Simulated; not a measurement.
`FCCCOCF` + `C#CC` → `CC#CCF` + `OCCCF`  (formal exchange of groups at a C–O bond)

Program: an electronic-structure code. Geometries: PBE0-D4/def2-TZVP. ΔE: electronic, gas phase. CCSD(T)/CBS adds triple-zeta CCSD(T) − MP2 to the extrapolated MP2 energy (def2 sets, frozen cores). This one scheme is used for every species. DFT in def2-TZVPP. B3LYP here is the variant with VWN-RPA as its local correlation; programs differ in this. Each species was taken in one conformer, which may not be the lowest.

```csv
level,ΔE (kcal/mol),difference from CCSD(T)/CBS
PBE-D4,-2.0,-1.0
r2SCAN-D4,-1.0,0.0
ωB97X-V,-0.1,0.9
B3LYP,-2.2,-1.2
HF/def2-TZVPP,-0.9,0.1
MP2/def2-TZVPP,-1.3,-0.3
CCSD/def2-TZVPP,-0.6,0.4
MP2/def2-QZVPP,-1.8,-0.8
HF/CBS(def2),-1.1,-0.1
CCSD/CBS(def2),-1.4,-0.4
CCSD(T)/CBS,-1.0,0
```

Largest T1 diagnostic among the species: 0.011.

The D4 term adds +1.2 kcal/mol with B3LYP and +0.7 kcal/mol with PBE0; it sums over pairs of atoms, weighted by their polarisabilities, and B3LYP, whose exchange is more repulsive, gets the larger term.

CCSD(T)/CBS has its own doubt, a few kJ/mol and more with outer-core shells, so smaller differences from it don't rank the levels.

Wall-clock times of runs on species here: PBE0-D4/def2-TZVP vibrational analysis (2 runs), 21 s to 4.5 min each. They ran on 2 to 4 threads of Arm Neoverse V1 (where recorded). Some shared hosts; development build.
